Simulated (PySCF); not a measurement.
Al2(mu-H)2(Cl)4 (Al₂Cl₄H₂), SMILES [Cl][AlH][Cl].[Cl][AlH][Cl] (of the two monomers; the molecule is their bridged dimer), neutral, multiplicity 1.

Geometry optimised at B3LYP-D3(BJ)/def2-SVP. The isomer is the one that the SMILES or the coordinates give; other isomers of the formula were not compared.

The numbers are results of CAM-B3LYP/def2-TZVP (PySCF), not measurements.

Symmetry labels are those of the subgroup D2h that the program uses (full group D2h).

Computed valence orbital energies around the gap with their symmetry:
```
orbital  symmetry  energy (eV)
-------  --------  -----------
HOMO−7        B2g       -11.54
HOMO−6        B1u       -11.41
HOMO−5         Ag       -11.28
HOMO−4        B1g       -11.20
HOMO−3         Au       -11.14
HOMO−2        B2u       -11.12
HOMO−1        B3g       -10.88
HOMO          B3u       -10.84
LUMO          B1u        -0.73
LUMO+1        B2g         0.18
LUMO+2        B2u         0.29
LUMO+3         Ag         0.71
```
